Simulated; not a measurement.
Input (RI-MP2/def2-TZVPPD):
A basis named .json is the Basis Set Exchange file of that set.

Input:
```yaml
crystal:
  periodic: [false, false, false]
  atoms:
    - {symbol: Ta, position_ang: [0.10912941, -0.22170899, 0.09238721]}
    - {symbol: O, position_ang: [1.87134215, -0.33467951, -0.07790594]}
    - {symbol: O, position_ang: [-0.42859544, -0.72300836, 1.70691711]}
    - {symbol: Cl, position_ang: [-1.14755414, 1.44977994, -1.16331506]}
basis:
  gaussian:
    orbitals: def2-TZVPPD.json
    fitting: {mean_field: def2-universal-jkfit, correlation: def2-TZVPPD-RIFIT.json}
total_charge: -1
magnetization: {spin_polarized: true, initial_magnetization: 1}
correlation: {method: mp2, electrons: outside_noble_gas}
```

Output:

```
Functional definition: HF
integrals: 0.16 GiB planned
509 factors; integrals over basis functions are off by at most 1.4e0 eV
516 factors; integrals over basis functions are off by at most 4.9e0 eV
mean field: 0.61 GiB planned
mean field evaluation 1: about -18111.5408 eV, gradient 4.3e1 eV
mean field evaluation 2: about -18104.6665 eV, gradient 6.6e1 eV
mean field evaluation 4: about -18120.2657 eV, gradient 1.5e0 eV
mean field evaluation 8: about -18120.3510 eV, gradient 2.4e-1 eV
mean field evaluation 16: about -18120.0787 eV, gradient 6.8e0 eV
mean field -18120.35588218 eV, -665.9107962518 hartree, gradient 1.6e-6 eV, S^2 0.783157; 1 other end points of the search recorded, 0 dependent functions left out
11 core orbitals not correlated
reference -18120.35588218 eV, -665.9107962518 hartree; 13, 12 occupied and 166, 167 virtual orbitals, 516 factors
second order -23.43091352 eV of doubles, -0.00000000 eV of singles
Total energy: -18143.78679570 eV, -666.7718664417 hartree
```

The spin state was set by rule; other spins were not relaxed.
